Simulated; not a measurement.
Isolated molecules relaxed with PBE0-D4/def2-TZVP; ΔE leaves out vibrations. CCSD(T)/CBS is the MP2 limit (def2-TZVPP, def2-QZVPP) plus CCSD(T) − MP2 in def2-TZVPP, frozen cores. DFT in def2-TZVPP. For Mg outer-core shells are correlated without core-valence functions, which leaves a few kJ/mol of doubt a bond. One conformer a species, not always the lowest.

Reaction (redistribution): `C[O][Mg][CH3]` + `O[SiH2][SiH](O)F` → `C[O][Mg][OH]` + `C[SiH2][SiH](O)F`

CCSD(T)/CBS gives -10.6 kcal/mol.

Task: Another level gave -12.3 kcal/mol. Which?
A. r2SCAN-D4/def2-TZVPP
B. LC-ωPBE/def2-TZVPP
C. LDA (SPW92)/def2-TZVPP
D. BLYP-D4/def2-TZVPP

Result: B. LC-ωPBE -12.3, BLYP-D4 -9.9, r2SCAN-D4 -11.3, LDA (SPW92) -8.6 kcal/mol.

Largest T1 diagnostic among the species: 0.012.

Leaving LDA and LC-ωPBE aside and taking each functional with its dispersion term where it has one, the values, not all of them listed here, spread over 2.1 kcal/mol, from r2SCAN0-D4 to B97M-V. LDA lies +1.1 kcal/mol from PBE without D4. At CCSD(T), def2-SVP lies −5.0 kcal/mol from the extrapolated value and def2-TZVPP +0.3 kcal/mol. From BLYP to BHLYP (50 % exact exchange), in def2-TZVPP and without D4, ΔE moves by −0.9 kcal/mol.

CCSD(T)/CBS has its own doubt, a few kJ/mol and more with outer-core shells, so smaller differences from it don't rank the levels.

Wall-clock times of runs on species here (8 to 12 atoms): BLYP-D4/def2-TZVPP single point (4 runs), 1.4 to 3.5 s each on 2 to 4 threads; CCSD(T)/def2-TZVPP single point (4 runs), 2.1 s to 6.1 min each on 2 to 4 threads, plus one NVIDIA H100 GPU for one of the runs. They ran on AMD EPYC 7R13 or Arm Neoverse N1 (where recorded). Some hosts and some GPUs were shared with other jobs. The program was a development build.
